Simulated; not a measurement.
`C=CC[SiH](OC)OC`, relaxed with RKS PBE0-D4/def2-TZVP in the Gaussian-basis code of the program from a GFN2-xTB geometry. The force threshold is 0.005 eV/Å; the program also tests the step.

The species carries charge 0 and has multiplicity 1.

Start:

```xyz
20

C     2.235   -2.175    0.287
C     1.215   -1.782   -0.456
C     1.094   -0.445   -1.093
Si    0.033    0.727   -0.029
O    -1.348    0.066    0.522
C    -1.549   -0.945    1.467
O    -0.409    1.881   -1.068
C    -1.258    2.968   -0.834
H     3.084   -1.533    0.459
H     2.271   -3.148    0.748
H     0.376   -2.448   -0.612
H     2.082   -0.009   -1.227
H     0.639   -0.546   -2.078
H     0.806    1.247    1.107
H    -1.580   -0.516    2.471
H    -0.752   -1.690    1.428
H    -2.506   -1.423    1.251
H    -0.770    3.695   -0.181
H    -2.187    2.640   -0.366
H    -1.477    3.435   -1.795
```

```csv
step,energy (eV),largest force (eV/Å),largest move (Å)
1,-17343.9409,0.650,0.000
2,-17343.9952,0.375,0.060
3,-17344.0085,0.157,0.069
4,-17344.0159,0.209,0.089
5,-17344.0240,0.208,0.070
6,-17344.0283,0.181,0.141
7 (rejected),-17343.9677,0.657,0.159
8,-17344.0342,0.170,0.079
9,-17344.0384,0.058,0.039
10,-17344.0406,0.127,0.150
11,-17344.0413,0.198,0.088
12,-17344.0430,0.192,0.200
13,-17344.0470,0.394,0.168
14 (rejected),-17343.8230,4.143,0.130
15,-17344.0498,0.115,0.054
16 (rejected),-17344.0482,0.140,0.053
17,-17344.0513,0.043,0.026
18,-17344.0520,0.036,0.050
19,-17344.0522,0.038,0.043
20,-17344.0524,0.036,0.007
21,-17344.0526,0.027,0.024
22,-17344.0526,0.023,0.024
23,-17344.0527,0.032,0.026
24,-17344.0528,0.028,0.007
25,-17344.0528,0.012,0.003
26,-17344.0528,0.009,0.003
27,-17344.0528,0.002,0.008
28,-17344.0529,0.004,0.008
29,-17344.0529,0.005,0.007
```

End:

```xyz
20

C     2.389   -2.109    0.284
C     1.338   -1.788   -0.462
C     1.133   -0.487   -1.158
Si   -0.025    0.599   -0.177
O    -1.407   -0.180    0.236
C    -1.650   -0.825    1.462
O    -0.403    1.863   -1.140
C    -1.275    2.900   -0.752
H     3.225   -1.428    0.410
H     2.453   -3.066    0.787
H     0.527   -2.507   -0.555
H     2.078    0.051   -1.283
H     0.696   -0.630   -2.151
H     0.617    1.058    1.090
H    -1.090   -0.364    2.284
H    -1.369   -1.882    1.408
H    -2.717   -0.760    1.687
H    -0.939    3.382    0.174
H    -2.292    2.525   -0.602
H    -1.290    3.649   -1.545
```

It took 71 s on 3 threads of an AMD EPYC 7R13 on a shared host and a share of an NVIDIA H100 80 GB, with 0.97 GiB of host memory at the peak.
